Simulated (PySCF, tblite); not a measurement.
Isomers of C4H8F2O, one GFN2-xTB conformer each. Single-point energies are computed at PBE0/pcSseg-1 (PySCF, gas phase, no added dispersion term), electronic only.

```json
{"SMILES": "CC(C)(O)C(F)F", "GFN2-xTB relative energy (kJ/mol)": "0.0"}
{"SMILES": "CO[C@](C)(F)CF", "GFN2-xTB relative energy (kJ/mol)": "9.4"}
```

Conformers: `[CH3:1][C:2]([CH3:3])([OH:4])[CH:5]([F:6])[F:7]` with C1–C2–O4–H 66°, C1–C2–C5–F6 180°; `[CH3:1][O:2][C@:3]([CH3:4])([F:5])[CH2:6][F:7]` with C1–O2–C3–C4 176°, O2–C3–C6–F7 -159°.

**Question.** What does PBE0/pcSseg-1 give for the same structures?

**Answer.** 
```tsv
SMILES	PBE0/pcSseg-1 E (Eh)	PBE0/pcSseg-1 (kJ/mol)	GFN2-xTB (kJ/mol)	point group
CC(C)(O)C(F)F	-431.65849	0.0	0.0	–
CO[C@](C)(F)CF	-431.63807	53.6	9.4	C1
```

Both levels put the same isomer lowest. As drawn, the lower has an O–H bond and two fluorines on one carbon, which the higher lacks.

**Question.** Which frontier levels, dipoles and rotational constants go with these structures?

**Answer.** 
| SMILES | HOMO (eV, PBE0/pcSseg-1) | LUMO (eV) | dipole (D) | A, B, C (MHz) |
| --- | --- | --- | --- | --- |
| CC(C)(O)C(F)F | -8.12 | 1.17 | 2.32 | 3344, 2347, 1923 |
| CO[C@](C)(F)CF | -8.21 | 1.47 | 2.18 | 3719, 1985, 1760 |

**Question.** What happens when harmonic zero-point energies from GFN2-xTB frequencies are added?

**Answer.** 
| SMILES | ZPE (kJ/mol) | electronic (kJ/mol) | with ZPE (kJ/mol) |
| --- | --- | --- | --- |
| CC(C)(O)C(F)F | 307.9 | 0.0 | 0.0 |
| CO[C@](C)(F)CF | 306.9 | 53.6 | 52.5 |

The zero-point energies span 1.0 kJ/mol. The order is unchanged.

Wall time of the runs with 15 atoms in the input, where recorded: PBE0/pcSseg-1 NMR shielding in PySCF (2 runs), 22 to 78 s each. They ran on one thread of Intel Xeon at 2.5 GHz (where recorded). The times give a sense of scale. Some hosts were shared with other jobs.
